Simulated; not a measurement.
Reactions of C$_{2}$H$_{7}$ClGe (`[CH3][GeH2][CH2]Cl`).

Program: an electronic-structure code. Geometries: PBE0-D4/def2-TZVP. ΔE: electronic, gas phase. CCSD(T)/CBS adds triple-zeta CCSD(T) − MP2 to the extrapolated MP2 energy (def2 sets, frozen cores). This one scheme is used for every species, atoms too. Functionals use def2-TZVPP. B3LYP here is the variant with VWN-RPA as its local correlation; programs differ in this. Open shells (•) are unrestricted, without spin–orbit coupling. Spin–orbit coupling would lower the free atoms: a little for Cl. Elements past krypton have def2 core potentials. For Ga, Ge, Se, Sn, Te outer-core shells are correlated without core-valence functions, so the limit isn't a true one: a few kJ/mol of doubt a bond, and 10 to 20 or more in all where bonds break to atoms. Scalar relativity is left out up to krypton. Each species was taken in one conformer, which may not be the lowest.

```csv
reaction,B2PLYP (eV),ωB97M-V (eV),PBE-D4 (eV),B3LYP-D4 (eV),CCSD(T)/CBS(def2) (eV)
`[CH3][GeH2][CH2]Cl` + `[CH3][Sn]([OH])([Cl])[Cl]` → `[OH][GeH2][CH2]Cl` + `[CH3][Sn]([CH3])([Cl])[Cl]`,-0.05,-0.06,-0.02,-0.05,-0.05
`[CH3][GeH2][CH2]Cl` + `C[Se][GaH2]` → `Cl[CH2][GeH3]` + `[CH3][GaH][Se]C`,-0.01,0.00,-0.01,-0.01,-0.03
`[CH3][GeH2][CH2]Cl` + `[SiH3]Cl` → `[CH3][GeH2][SiH2]Cl` + `CCl`,-0.33,-0.32,-0.45,-0.38,-0.32
`[CH3][GeH2][CH2]Cl` + `O=C[TeH]` → `[CH3][GeH2][TeH]` + `O=CCCl`,-0.74,-0.82,-0.63,-0.71,-0.77
`[CH3][GeH2][CH2]Cl` + `C#CCOC` → `C#[C][GeH2][CH2]Cl` + `CCOC`,-0.23,-0.21,-0.15,-0.20,-0.24
`[CH3][GeH2][CH2]Cl` + `FC(F)(F)[SeH]` → `C[Se]C(F)(F)F` + `Cl[CH2][GeH3]`,0.26,0.27,0.25,0.25,0.28
`[CH3][GeH2][CH2]Cl` + `C=CCl` → `Cl/C=C/CCl` + `[CH3][GeH3]`,0.11,0.13,0.08,0.10,0.15
`[CH3][GeH2][CH2]Cl` → `[CH2][GeH2][CH3]`• + Cl•,3.53,3.75,3.81,3.53,3.73
`[CH3][GeH2][CH2]Cl` + `N=CC[SiH3]` → `N=[CH][GeH2][CH2]Cl` + `CC[SiH3]`,0.44,0.44,0.43,0.43,0.44
```

Largest T1 diagnostic: 0.016, for `O=C[TeH]`.

Wall times of runs on species here (5 to 12 atoms): PBE-D4/def2-TZVPP single point (25 runs), 0.55 to 10 s each on 2 to 4 threads, plus one NVIDIA H100 GPU for one of the runs; CCSD(T)/def2-TZVPP single point (25 runs), 2.6 s to 5.6 min each on 2 to 4 threads, plus one NVIDIA H100 GPU for one of the runs. They ran on various AMD EPYC, Arm Neoverse and Intel Xeon processors (where recorded). Some hosts and some GPUs were shared, so the times are rough. The program was a development build.
